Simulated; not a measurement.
Start from `O=C1OC1[SiH3]` and change one atom or group to get `O=C1OC1F`.

PBE0-D4/def2-TZVP geometries, multiplicity 1.

```tsv
property	`O=C1OC1[SiH3]`
LUMO energy (B3LYP/def2-TZVPP) / eV	-0.66
size of the dipole moment (PBE/def2-TZVPP) / D	3.07
HOMO energy (ωB97M-V/def2-TZVPP) / eV	-10.54
HOMO–LUMO gap (PBE0/def2-TZVPP) / eV	7.82
HOMO–LUMO gap (ωB97M-V/def2-TZVPP) / eV	12.15
ideal-gas entropy at 298 K and 1 bar (rigid rotor, harmonic PBE0-D4/def2-TZVP) / J/(mol·K)	320
```

Problem. What does the change do to each property? (An estimate is asked.)

Solution. The program gave:
```csv
property,`O=C1OC1F`,shift
LUMO energy (B3LYP/def2-TZVPP) / eV,-1.14,-0.48
size of the dipole moment (PBE/def2-TZVPP) / D,2.43,-0.64
HOMO energy (ωB97M-V/def2-TZVPP) / eV,-10.96,-0.42
HOMO–LUMO gap (PBE0/def2-TZVPP) / eV,7.76,-0.06
HOMO–LUMO gap (ωB97M-V/def2-TZVPP) / eV,12.48,0.33
"ideal-gas entropy at 298 K and 1 bar (rigid rotor, harmonic PBE0-D4/def2-TZVP) / J/(mol·K)",283,-37
```

With PBE0 the HOMO falls by 0.39 eV and the LUMO falls by 0.44 eV, so the gap narrows by about 0.05 eV. PBE moves the HOMO by -0.29 eV and ωB97M-V by -0.42 eV. The zero-point energy changes by -58.0 kJ/mol with -9 modes. Dipoles are sizes alone; their direction can turn.

B3LYP here is the variant with VWN-RPA as its local correlation; programs differ in this.

Positive LUMOs are unbound, so they and the gaps depend on the basis.

Wall-clock times of runs on species here (6 to 9 atoms): PBE0-D4/def2-TZVPP single point (2 runs), 2.1 to 4.1 s each; B97M-V/def2-TZVPP single point (2 runs), 7.5 to 12 s each; PBE0-D4/def2-TZVP relaxation (2 runs), 22 to 41 s each; PBE0-D4/def2-TZVP vibrational analysis (2 runs), 73 s to 3 min each. They ran on 2 threads of Arm Neoverse V1. The hosts were shared, so the times are rough. The program was a development build.
